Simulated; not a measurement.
Reaction (redistribution): `[AlH2][SiH3]` + `OCBF` → `OC[BH][AlH2]` + `F[SiH3]`

Calculated with an electronic-structure code (gas phase, PBE0-D4/def2-TZVP geometries, no zero-point term in ΔE). CBS: MP2 limit from def2 TZ/QZ plus the TZ coupled-cluster correction, frozen cores. This one scheme is used for every species. Functionals use def2-TZVPP. One conformer a species, not always the lowest.

Task: Is it downhill or uphill in electronic energy at CCSD(T)/CBS, and by how much? (An estimate is asked.)

Result: The calculation gave: Uphill: ΔE = +0.56 eV.

Task: What do these levels give: PBE-D4, B2PLYP, PBE, r2SCAN, PBE0, SCS-MP2/def2-TZVPP, HF/def2-QZVPP, MP2/def2-QZVPP, SCS-MP2/def2-QZVPP, HF/CBS(def2), MP2/CBS(def2), CCSD/CBS(def2)? (Estimate.)

Result: The calculation gave: PBE-D4 0.73, B2PLYP 0.59, PBE 0.73, r2SCAN 0.66, PBE0 0.71, SCS-MP2/def2-TZVPP 0.52, HF/def2-QZVPP 0.49, MP2/def2-QZVPP 0.52, SCS-MP2/def2-QZVPP 0.49, HF/CBS(def2) 0.48, MP2/CBS(def2) 0.51, CCSD/CBS(def2) 0.54 eV.

Largest T1 diagnostic among the species: 0.012.

In def2-TZVPP, CCSD(T) changes the Hartree–Fock value by +0.10 eV (the triples alone add +0.02 eV) and MP2 changes it by +0.05 eV.

Wall-clock times of runs on species here (5 to 10 atoms): PBE-D4/def2-TZVPP single point (4 runs), 0.65 to 3.2 s each; PBE0-D4/def2-TZVP vibrational analysis (3 runs), 7.5 s to 2.5 min each. They ran on 2 threads of AMD EPYC 7R13 or Arm Neoverse V2 (where recorded). Some hosts were shared with other jobs. The program was a development build.
